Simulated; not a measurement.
Values are calculated unless marked as measured or tabulated.
Species: the radon ion Rn2+. Configuration: [Hg] 6p4.

Code: a radial shooting solver on a logarithmic mesh with Libxc functionals. Model: scalar-relativistic Kohn-Sham, PBE, spin-polarised, spherical densities, finite nucleus; open shells are filled with parallel spins first (spin-orbit coupling, left out, can overturn this in heavy ions); Fermi nuclear charge, rms radius 5.5391 fm.

Energy parts (hartree):
total: -23546.6080
kinetic: 26982.7263
electron-nucleus: -59000.1479
Hartree: 8889.6464
exchange-correlation: -418.8328

Orbitals (lengths in bohr, moments of r in powers of bohr; <r^-3> diverges for s and p1/2; r(max) is where P^2 peaks):
orbital  occ.  eigenvalue (hartree)  <r^-3>       <r^4>    r(max)
1s up       1             -3622.607       -   2.784e-07  0.009127
1s down     1             -3622.605       -   2.784e-07  0.009127
2s up       1             -660.3358       -  0.00003935   0.05342
2s down     1             -660.3350       -  0.00003935   0.05342
2p up       3             -560.2782   35850  0.00003376   0.04490
2p down     3             -560.2768   35850  0.00003376   0.04490
3s up       1             -162.5098       -    0.001400    0.1508
3s down     1             -162.5087       -    0.001400    0.1508
3p up       3             -134.2021    8469    0.001599    0.1519
3p down     3             -134.2008    8469    0.001599    0.1519
3d up       5             -107.0197   995.1    0.001228    0.1239
3d down     5             -107.0185   995.1    0.001228    0.1239
4s up       1             -39.29991       -     0.02956    0.3375
4s down     1             -39.29806       -     0.02956    0.3375
4p up       3             -30.02721    2141     0.04010    0.3577
4p down     3             -30.02525    2141     0.04010    0.3577
4d up       5             -19.82141   225.4     0.05225    0.3622
4d down     5             -19.81921   225.4     0.05224    0.3622
4f up       7              -8.69838   47.99     0.07188    0.3207
4f down     7              -8.69595   47.99     0.07184    0.3207
5s up       1              -8.13578       -      0.6202    0.7198
5s down     1              -8.13054       -      0.6198    0.7199
5p up       3              -5.42854   445.9       1.056    0.8006
5p down     3              -5.42343   445.9       1.051    0.8007
5d up       5              -2.43134   34.53       2.769    0.9346
5d down     5              -2.42086   34.78       2.697    0.9341
6s up       1              -1.50971       -       19.46     1.635
6s down     1              -1.46049       -       19.23     1.622
6p up       3              -0.94146   59.14       46.95     1.985
6p down     1              -0.88557   59.30       49.07     1.976

The highest occupied level is 6p down at -24.097 eV. Spin moment in Bohr magnetons: 2. The spin density at the nucleus is -15.89 e/bohr^3 (1s -1.30, 2s 0.43, 3s 0.46, 4s 0.24, 5s 1.10, 6s -16.82). The electron density at the nucleus is 4.148e+06 e/bohr^3 (large components only). The density falls to 0.001 e/bohr^3 at r = 4.01 bohr. Summed over all electrons, <r^2> = 55.87 bohr^2, which gives a Langevin (diamagnetic) susceptibility term of -44.2 x 10^-6 cm^3/mol.

Cost: the run behind this took 0.42 s (wall time) on one thread (processor not recorded).
